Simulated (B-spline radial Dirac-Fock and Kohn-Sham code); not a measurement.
## U: input and output of one calculation

ΔSCF core binding energies without Breit or QED terms, calculated with a radial B-spline solver. Keys: rel is the Hamiltonian (dirac, or spin-free x2c and nr, where L3 and M5 stand for the whole 2p and 3d shells), method is hf or an exchange,correlation pair (spin-unpolarised, also for the hole states), nuc the nuclear model, radius_factor scales its radius, rmax is the box in bohr, h the logarithmic mesh step, order the B-spline order, points the quadrature points per cell, c_factor scales the speed of light, and damp, ndamp, maxit and tol steer the iteration. The run stops when the commutator error falls below 10·tol·max(1, Z/10), or the numerical noise floor, and the energy has settled to about 1e-8 Ha; the virial ratio is −V/T.

Input (task.json):

```json
{"items": [{"Z": 92, "q": 0, "cfg": [[1, 0, 2], [2, 0, 2], [2, 1, 6], [3, 0, 2], [3, 1, 6], [3, 2, 10], [4, 0, 2], [4, 1, 6], [4, 2, 10], [4, 3, 14], [5, 0, 2], [5, 1, 6], [5, 2, 10], [5, 3, 3], [6, 0, 2], [6, 1, 6], [6, 2, 1], [7, 0, 2]], "A": 238, "rrms": 5.8571, "do": "settings", "holes": ["K", "L3", "M5"],
  "settings": [{"rel": "dirac", "method": "hf", "nuc": "fermi", "radius_factor": 1.0, "rmax": 45.0, "h": 0.22, "order": 8, "points": 10, "c_factor": 1.0, "maxit": 60, "damp": 0.5, "ndamp": 3, "tol": 1e-08}]}]}
```

Command: `python xray2_run.py task.json out`

Ground-state iterations:

```
iter   energy (Ha)        error
   1   -28046.20027609  2.65e+00
   2   -28050.26024582  2.03e-01
   3   -28051.96571674  5.82e-02
   4   -28052.15942150  2.58e-02
   5   -28052.19172490  9.16e-03
   6   -28052.19668669  3.87e-03
   7   -28052.19728821  1.16e-03
   8   -28052.19742922  7.40e-04
   9   -28052.19748144  1.61e-04
  10   -28052.19748309  2.49e-05
  11   -28052.19748318  3.15e-06
  12   -28052.19748318  6.25e-07
```

The ground state converged in 12 iterations, with total energy -28052.19748 Ha, virial ratio 1.81829 and highest orbital energy -4.99 eV. ΔSCF binding energies: K (1s) 116333.8 eV, L3 (2p3/2) 17230.7 eV, M5 (3d5/2) 3565.2 eV.
